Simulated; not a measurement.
Bk L, configuration [Kr] 4d10 4f2.

All-electron calculation, Dirac Kohn-Sham, PBE, spin-unpolarised, spherical densities, finite nucleus; open shells fill j = l - 1/2 first; Fermi nuclear charge, rms radius 5.82 fm (estimated from 0.836 A^(1/3) + 0.57 fm). Program: a radial shooting solver on a logarithmic mesh with Libxc functionals.

Energy parts (hartree):
part                       energy
total                 -30594.8630
kinetic                38964.9084
electron-nucleus      -75914.0188
Hartree                 6786.4421
exchange-correlation    -432.1947

Orbitals (lengths in bohr, moments of r in powers of bohr):
orbital  occ.  eigenvalue (hartree)       <r^4>      <r>
1s1/2       2             -4924.964   1.474e-07  0.01260
2s1/2       2             -1007.513  0.00001942  0.05202
2p1/2       2             -977.4079  0.00001088  0.04176
2p3/2       4             -793.7778  0.00002257  0.05270
3s1/2       2             -320.5293   0.0006701   0.1350
3p1/2       2             -306.7239   0.0005600   0.1263
3p3/2       4             -263.2122   0.0009364   0.1453
3d3/2       4             -241.5972   0.0005801   0.1249
3d5/2       6             -233.0260   0.0006688   0.1304
4s1/2       2             -138.2403     0.01083   0.2789
4p1/2       2             -131.9437     0.01052   0.2744
4p3/2       4             -118.4648     0.01569   0.3047
4d3/2       4             -108.6834     0.01435   0.2932
4d5/2       6             -106.0662     0.01587   0.3014
4f5/2       2             -94.20126     0.01139   0.2737
4f7/2       0             -93.39603     0.01191   0.2774
5s1/2       0             -75.89884     0.09945   0.4935
5p1/2       0             -72.90846      0.1025   0.4951
5p3/2       0             -67.47283      0.1391   0.5354

The highest occupied level is 4f5/2 at -2563.3 eV. The density falls to 0.001 e/bohr^3 at r = 0.87 bohr.

The run behind this took 0.13 s of wall time on one thread (processor not recorded).
